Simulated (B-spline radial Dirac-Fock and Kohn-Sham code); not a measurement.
Diagram lines of Fm³²⁺

System: Fm³²⁺, [Xe] 4f14.

Method: multi-electron Dirac-Fock with separately optimised hole states, Breit and Lamb-shift corrections added in first order. Computed with an atomic code on a B-spline grid. A line energy is the difference of two single-hole energies; the list is a selection of electric-dipole transitions between resolved j subshells. Electron correlation is not included.

```
 line  energy (eV)  wavelength (Å)
 K-O3     141809.3        0.087430
 K-O2     141690.1        0.087504
 Kβ2'     140594.3        0.088186
Kβ2''     140211.9        0.088426
  Kβ1     136524.7        0.090814
  Kβ3     135150.3        0.091738
  Kα1     121054.0         0.10242
  Kα2     115278.1         0.10755
  Lγ4      27473.6         0.45128
L1-O2      27354.5         0.45325
L2-O1      26318.3         0.47110
  Lγ3      26258.6         0.47217
  Lγ2      25876.2         0.47914
  Lγ1      25629.4         0.48376
  Lγ5      24734.5         0.50126
  Lβ3      22189.1         0.55876
  Lβ1      21903.6         0.56605
  Lβ4      20814.6         0.59566
  Lβ7      20542.4         0.60355
  Lβ2      19922.3         0.62234
```
